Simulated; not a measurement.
Computed with an electronic-structure code on PBE0-D4/def2-TZVP structures; ΔE is electronic, products minus reactants. CBS: MP2 limit from def2 TZ/QZ plus the TZ coupled-cluster correction, frozen cores. DFT in def2-TZVPP. B3LYP here is the variant with VWN-RPA as its local correlation; programs differ in this. HSE06 is defined as in plane-wave codes. One conformer a species, not always the lowest.

Consider the substitution at a C–O bond: `[CH3][Al-]1([CH3])[O]C=CC=[O+]1` + `OB(O)Cl` → `O[B-]1(Cl)OC=CC=[O+]1` + `[CH3][Al]([CH3])[OH]`.

`[CH3][Al-]1([CH3])[O]C=CC=[O+]1`:

Cartesian coordinates in Å:
```
C -1.802 1.422 -0.711
Al -0.530 0.392 0.353
C -0.561 0.329 2.304
O -0.465 -1.348 -0.303
C 0.514 -1.890 -0.890
C 1.735 -1.285 -1.165
C 1.995 0.032 -0.803
O 1.197 0.807 -0.205
H -1.763 2.489 -0.467
H -2.833 1.096 -0.534
H -1.615 1.330 -1.786
H 0.231 -0.308 2.712
H -1.513 -0.061 2.681
H -0.433 1.324 2.743
H 0.366 -2.929 -1.203
H 2.501 -1.852 -1.676
H 2.976 0.454 -1.049
```

`OB(O)Cl`:

```xyz
6

O     0.899   -0.359    0.589
B    -0.145   -0.023   -0.209
O    -0.999    0.961    0.140
Cl   -0.426   -0.864   -1.742
H     1.437   -1.072    0.236
H    -0.766    1.357    0.985
```

`O[B-]1(Cl)OC=CC=[O+]1`:

```xyz
12

O    -2.005    0.426   -1.306
B    -1.168    0.298   -0.212
Cl   -1.934    0.656    1.438
O     0.021    1.235   -0.360
C     1.189    0.903    0.012
C     1.536   -0.378    0.404
C     0.577   -1.358    0.220
O    -0.616   -1.118   -0.143
H    -2.895    0.675   -1.060
H     1.933    1.698   -0.039
H     2.542   -0.623    0.704
H     0.820   -2.414    0.340
```

`[CH3][Al]([CH3])[OH]`:

```xyz
11

C    -0.860   -0.943    1.341
Al   -0.312   -0.009   -0.276
C     1.447    0.803   -0.527
O    -1.485    0.090   -1.509
H    -0.689   -0.333    2.234
H    -0.281   -1.862    1.480
H    -1.917   -1.216    1.314
H     1.434    1.851   -0.207
H     1.770    0.795   -1.572
H     2.216    0.302    0.068
H    -1.323    0.521   -2.347
```

```csv
level,ΔE (kJ/mol),difference from CCSD(T)/CBS
LDA (SPW92),100.7,-17.2
PBE-D4,115.1,-2.8
revPBE-D4,115.3,-2.6
BLYP-D4,122.5,4.6
r2SCAN-D4,122.0,4.1
PBE0-D4,119.7,1.8
B3LYP-D4,126.1,8.2
r2SCANh-D4,122.9,5.0
r2SCAN0-D4,123.9,6.0
HSE06-D4,119.6,1.7
BHLYP-D4,132.2,14.3
CAM-B3LYP-D4,123.8,5.9
ωB97X-V,119.7,1.8
B2PLYP,123.1,5.2
PBE-QIDH,118.8,0.9
PBE,114.9,-3.0
revPBE,119.4,1.5
BLYP,123.4,5.5
r2SCAN,121.5,3.6
PBE0,119.3,1.4
B3LYP,126.1,8.2
r2SCANh,122.3,4.4
r2SCAN0,123.4,5.5
HSE06,119.1,1.2
BHLYP,130.9,13.0
CAM-B3LYP,123.2,5.3
LC-ωPBE,118.0,0.1
RPA@PBE/def2-TZVPP,121.4,3.5
HF/def2-SVP,157.9,40.0
MP2/def2-SVP,138.8,20.9
CCSD/def2-SVP,143.0,25.1
CCSD(T)/def2-SVP,141.0,23.1
HF/def2-TZVPP,145.4,27.5
CCSD(T)/def2-TZVPP,119.2,1.3
HF/def2-QZVPP,146.7,28.8
MP2/def2-QZVPP,115.3,-2.6
SCS-MP2/def2-QZVPP,120.9,3.0
HF/CBS(def2),146.9,29.0
MP2/CBS(def2),114.3,-3.6
CCSD/CBS(def2),121.8,3.9
CCSD(T)/CBS,117.9,0
```

Largest T1 diagnostic among the species: 0.017.

From PBE to PBE0 (25 % exact exchange), in def2-TZVPP and without D4, ΔE moves by +4.5 kJ/mol. In def2-TZVPP, CCSD(T) changes the Hartree–Fock value by −26.2 kJ/mol (the triples alone add −3.9 kJ/mol) and MP2 changes it by −29.8 kJ/mol.

CCSD(T)/CBS has its own doubt, a few kJ/mol and more with outer-core shells, so smaller differences from it don't rank the levels.

Wall times of runs on species here (6 to 17 atoms): revPBE-D4/def2-TZVPP single point (4 runs), 1.7 to 8.6 s each on 2 to 8 threads, plus one NVIDIA H100 GPU for one of the runs; PBE0-D4/def2-TZVPP single point (4 runs), 2.7 to 10 s each on 2 to 8 threads, plus one NVIDIA H100 GPU for one of the runs; r2SCAN-D4/def2-TZVPP single point (4 runs), 3.3 to 17 s each on 2 to 8 threads, plus one NVIDIA H100 GPU for one of the runs; r2SCANh-D4/def2-TZVPP single point (4 runs), 4.1 to 15 s each on 2 to 8 threads, plus one NVIDIA H100 GPU for one of the runs; MP2/def2-QZVPP single point (4 runs), 12 to 44 s each on 2 to 8 threads, plus one NVIDIA H100 GPU for one of the runs; PBE0-D4/def2-TZVP vibrational analysis (3 runs), 2.8 to 4.7 min each on 2 to 8 threads. They ran on AMD EPYC 7B13 or AMD EPYC 7R13 (where recorded). Some hosts and some GPUs were shared, and the program was a development build.
